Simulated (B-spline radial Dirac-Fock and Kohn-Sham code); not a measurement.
# Rn²⁺: non-radiative channels of the L1 vacancy

System: the Rn²⁺ ion, 1s2 2s2 2p6 3s2 3p6 3d10 4s2 4p6 4d10 4f14 5s2 5p6 5d10 6s2 6p4.

The run's input, task.json:

```json
{"items": [{
  "Z": 86,
  "q": 2,
  "cfg": [[1, 0, 2], [2, 0, 2], [2, 1, 6], [3, 0, 2], [3, 1, 6], [3, 2, 10], [4, 0, 2], [4, 1, 6], [4, 2, 10], [4, 3, 14], [5, 0, 2], [5, 1, 6], [5, 2, 10], [6, 0, 2], [6, 1, 4]],
  "A": 222,
  "rrms": 5.6915,
  "do": ["binding", "quiet", "decay"],
  "holes": ["K", "L1", "L2", "L3", "M1", "M2", "M3", "M4", "M5", "N1", "N2", "N3", "N4", "N5", "N6", "N7"]
}]}
```

Launch: `python xray_run.py task.json out`

Level of theory: independent-particle rates on relativistic LDA orbitals of the hole state (multipoles up to L = 3, Coulomb Auger matrix elements, transition energies from Dirac-Fock); a radial finite-basis atomic code. Kinetic energies are configuration averages from the vacuum level; the two-hole energies are estimated from single-hole states.

| transition | kinetic energy (eV) | width (meV) | share (%) |
| --- | --- | --- | --- |
| L1-L2N4 | 86.15 | 77.2 | 0.6 |
| L1-L2N5 | 115.8 | 94.7 | 0.7 |
| L1-L3M4 | 276.2 | 3430 | 25.8 |
| L1-L3M5 | 413.7 | 4340 | 32.5 |
| L1-L2N6 | 428.3 | 203 | 1.5 |
| L1-L2N7 | 435.7 | 270 | 2.0 |
| L1-L2O1 | 455.8 | 69.7 | 0.5 |
| L1-L3N1 | 2267.9 | 252 | 1.9 |
| L1-L3N2 | 2409.9 | 102 | 0.8 |
| L1-L3N3 | 2572.8 | 133 | 1.0 |
| L1-L3N4 | 2804.1 | 466 | 3.5 |
| L1-L3N5 | 2835.7 | 562 | 4.2 |
| L1-L3N6 | 3146.8 | 349 | 2.6 |
| L1-L3N7 | 3154.2 | 427 | 3.2 |
| L1-L3O4 | 3347.0 | 71.9 | 0.5 |
| L1-L3O5 | 3352.1 | 84.7 | 0.6 |
| L1-M1M1 | 8975.5 | 72.2 | 0.5 |
| L1-M1M2 | 9313.9 | 150 | 1.1 |
| L1-M1M3 | 9939.9 | 232 | 1.7 |
| L1-M1M4 | 10446.2 | 176 | 1.3 |
| L1-M1M5 | 10575.7 | 219 | 1.6 |
| L1-M2M5 | 10895.2 | 82.8 | 0.6 |
| L1-M4M5 | 12033.6 | 306 | 2.3 |
| L1-M5M5 | 12164.9 | 80.5 | 0.6 |

Coster-Kronig rates are the weakest part of this model and often come out 1.5 to 2.5 times too large. The listed channels hold 92 % of the non-radiative rate. Summed by principal shells, of 13.3 eV in all: LLM 58.3 %, LLN 22.0 %, LMM 10.3 %, LMN 4.3 %, LLO 3.4 %, LMO 0.7 %.

Values without a named source are computed, but for edge energies of neutral atoms, which are taken from tables.
